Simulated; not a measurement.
The numbers below are computed, except where a source is named.
Question: Pu V, 90 electrons, occupied as [Hg] 5f4 6p5.5 7s0.5 (fractional occupations, a model configuration). Level of theory: scalar-relativistic Kohn-Sham, XLYP, spin-polarised, spherical densities, point nucleus; open shells are filled with parallel spins first (spin-orbit coupling, left out, can overturn this in heavy ions) (a radial shooting solver on a logarithmic mesh with Libxc functionals). Some entries of the table are withheld. Estimate them.

| orbital | occ. | eigenvalue (eV) | <1/r> (bohr^-1) | r(max) (bohr) |
|---|---|---|---|---|
| 1s up | 1 | -122473.6 | 128.1 | 0.007794 |
| 1s down | 1 | -122473.6 | 128.1 | 0.007794 |
| 2s up | 1 | -23125.20 | 30.17 | 0.04666 |
| 2s down | 1 | -23125.17 | 30.17 | 0.04666 |
| 2p up | 3 | -19053.61 | 24.83 | 0.04016 |
| 2p down | 3 | -19053.57 | 24.83 | 0.04016 |
| 3s up | 1 | -5913.083 | 11.09 | 0.1323 |
| 3s down | 1 | -5912.603 | 11.09 | 0.1323 |
| 3p up | 3 | -4789.709 | 9.598 | 0.1357 |
| 3p down | 3 | -4789.205 | 9.598 | 0.1357 |
| 3d up | 5 | -3851.939 | 8.882 | 0.1110 |
| 3d down | 5 | -3851.542 | 8.883 | 0.1110 |
| 4s up | 1 | -1559.063 | 4.846 | 0.2942 |
| 4s down | 1 | -1558.729 | 4.845 | 0.2942 |
| 4p up | 3 | -1192.688 | 4.234 | 0.3157 |
| 4p down | 3 | -1192.405 | 4.233 | 0.3157 |
| 4d up | 5 | -836.6737 | 3.824 | 0.3185 |
| 4d down | 5 | -836.3620 | 3.824 | 0.3185 |
| 4f up | 7 | -463.4628 | 3.484 | 0.2754 |
| 4f down | 7 | -462.9825 | 3.484 | 0.2755 |
| 5s up | 1 | -384.6463 | 2.201 | 0.6080 |
| 5s down | 1 | -383.0643 | 2.206 | 0.6074 |
| 5p up | 3 | -270.1902 | 1.892 | 0.6770 |
| 5p down | 3 | -268.1354 | 1.897 | 0.6760 |
| 5d up | 5 | -152.8645 | 1.579 | 0.7620 |
| 5d down | 5 | -150.3495 | 1.585 | 0.7600 |
| 6s up | 1 | -92.6488 | 0.9661 | (1) |
| 6s down | 1 | -89.9712 | 0.9601 | (2) |
| 6p up | 3 | -63.3302 | (3) | 1.504 |
| 6p down | 2.5 | -61.1515 | (4) | 1.512 |
| 5f up | 4 | (5) | 1.076 | 0.9663 |
| 5f down | 0 | (6) | 1.070 | 0.9634 |
| 7s up | 0.5 | -32.9855 | 0.4390 | 2.757 |
| 7s down | 0 | -32.3452 | 0.4314 | 2.810 |

Answer: 
(1) 6s up r(max) (bohr): 1.273
(2) 6s down r(max) (bohr): 1.275
(3) 6p up <1/r> (bohr^-1): 0.7868
(4) 6p down <1/r> (bohr^-1): 0.7768
(5) 5f up eigenvalue (eV): -46.1590
(6) 5f down eigenvalue (eV): -43.4469

Time and hardware: the run behind this took 0.48 s of wall time on one thread (processor not recorded).
